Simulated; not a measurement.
Values are calculated unless marked as measured or tabulated.
Rf, 104 electrons, occupied as [Rn] 5f14 6d2 7s2 (the NIST ground configuration). Code: a radial shooting solver on a logarithmic mesh with Libxc functionals. Model: scalar-relativistic Kohn-Sham, SCAN, spin-unpolarised, spherical densities, finite nucleus; meta-GGA in the generalised Kohn-Sham scheme; Fermi nuclear charge, rms radius 5.95 fm (estimated from 0.836 A^(1/3) + 0.57 fm).

Local quantities along the radius. ELF = 1/(1 + alpha^2) is the electron localisation function; alpha = (tau - tau_W)/tau_unif compares the Pauli kinetic energy density with that of the uniform gas; r v_xc is r times the local exchange-correlation potential (hartree bohr, multiplicative part alone); s = |grad rho|/(2 (3 pi^2)^(1/3) rho^(4/3)) is the reduced gradient. tau is taken from the large components.

| r (bohr) | ELF | alpha | r v_xc | s |
|---|---|---|---|---|
| 0.0006781 | 1.000 | 0.01510 | -0.1741 | 1.145 |
| 0.0008021 | 1.000 | 0.01660 | -0.1894 | 1.055 |
| 0.0009489 | 1.000 | 0.01843 | -0.2069 | 0.9762 |
| 0.001122 | 1.000 | 0.02070 | -0.2268 | 0.9087 |
| 0.001328 | 0.999 | 0.02354 | -0.2490 | 0.8518 |
| 0.001571 | 0.999 | 0.02718 | -0.2736 | 0.8046 |
| 0.001858 | 0.999 | 0.03191 | -0.3007 | 0.7668 |
| 0.002198 | 0.999 | 0.03822 | -0.3301 | 0.7379 |
| 0.0026 | 0.998 | 0.04680 | -0.3619 | 0.7175 |
| 0.003051 | 0.997 | 0.05814 | -0.3941 | 0.7059 |
| 0.003609 | 0.994 | 0.07512 | -0.4298 | 0.7017 |
| 0.00427 | 0.990 | 0.1003 | -0.4676 | 0.7056 |
| 0.005051 | 0.981 | 0.1388 | -0.5080 | 0.7172 |
| 0.005975 | 0.962 | 0.1994 | -0.5538 | 0.7350 |
| 0.007068 | 0.919 | 0.2969 | -0.6133 | 0.7558 |
| 0.008361 | 0.829 | 0.4539 | -0.7015 | 0.7719 |
| 0.00989 | 0.675 | 0.6945 | -0.6005 | 0.7682 |
| 0.0117 | 0.492 | 1.016 | -0.5187 | 0.7226 |
| 0.01384 | 0.366 | 1.316 | -0.7013 | 0.6189 |
| 0.01637 | 0.337 | 1.403 | -0.6676 | 0.4738 |
| 0.01937 | 0.406 | 1.210 | -0.5192 | 0.3466 |
| 0.02291 | 0.546 | 0.9127 | -0.8583 | 0.2866 |
| 0.0271 | 0.681 | 0.6850 | -0.9975 | 0.2951 |
| 0.03206 | 0.747 | 0.5820 | -1.061 | 0.3471 |
| 0.03792 | 0.730 | 0.6082 | -1.153 | 0.4168 |
| 0.04486 | 0.614 | 0.7936 | -0.7753 | 0.4722 |
| 0.05307 | 0.434 | 1.143 | -1.211 | 0.4565 |
| 0.06277 | 0.348 | 1.368 | -1.086 | 0.3353 |
| 0.07426 | 0.433 | 1.145 | -0.9082 | 0.2131 |
| 0.08784 | 0.609 | 0.8012 | -1.546 | 0.2073 |
| 0.1031 | 0.698 | 0.6580 | -1.581 | 0.2873 |
| 0.1219 | 0.639 | 0.7509 | -1.445 | 0.3944 |
| 0.1442 | 0.431 | 1.150 | -1.619 | 0.4251 |
| 0.1706 | 0.328 | 1.430 | -1.406 | 0.2792 |
| 0.2019 | 0.480 | 1.041 | -1.342 | 0.1578 |
| 0.2388 | 0.675 | 0.6939 | -1.918 | 0.2193 |
| 0.2825 | 0.700 | 0.6546 | -1.934 | 0.3682 |
| 0.3341 | 0.532 | 0.9387 | -1.324 | 0.5168 |
| 0.3953 | 0.308 | 1.497 | -1.447 | 0.4838 |
| 0.4676 | 0.365 | 1.319 | -1.445 | 0.2636 |
| 0.5531 | 0.591 | 0.8318 | -1.863 | 0.2319 |
| 0.6543 | 0.643 | 0.7454 | -1.799 | 0.3371 |
| 0.774 | 0.556 | 0.8939 | -1.259 | 0.4379 |
| 0.9156 | 0.471 | 1.060 | -1.379 | 0.4853 |
| 1.083 | 0.464 | 1.075 | -1.317 | 0.5146 |
| 1.281 | 0.494 | 1.012 | -1.255 | 0.5863 |
| 1.516 | 0.476 | 1.049 | -1.167 | 0.7127 |
| 1.793 | 0.388 | 1.255 | -1.402 | 0.8579 |
| 2.121 | 0.274 | 1.627 | -0.9534 | 0.9621 |
| 2.509 | 0.232 | 1.817 | -0.9488 | 0.9556 |
| 2.968 | 0.308 | 1.501 | -1.035 | 0.9603 |
| 3.483 | 0.396 | 1.236 | -0.7406 | 1.115 |
| 4.12 | 0.402 | 1.218 | -1.026 | 1.468 |
| 4.873 | 0.277 | 1.615 | -0.3799 | 2.111 |
| 5.765 | 0.105 | 2.927 | -0.3217 | 3.192 |
| 6.819 | 0.022 | 6.714 | -0.3165 | 5.050 |
| 8.067 | 0.003 | 18.21 | -0.2300 | 8.359 |
| 9.543 | 0.000 | 54.59 | -0.1424 | 14.46 |
| 11.29 | 0.000 | 171.7 | -0.07783 | 26.37 |

On this mesh the ELF has minima near r = 0.016, 0.063, 0.17, 0.40, 2.5 bohr, which separate the shells, and maxima near 0.032 (0.75), 0.10 (0.70), 0.28 (0.70), 0.65 (0.64), 1.3 (0.49), 4.1 (0.40).

Time and hardware: the run behind this took 0.17 s of wall time on one thread (processor not recorded).
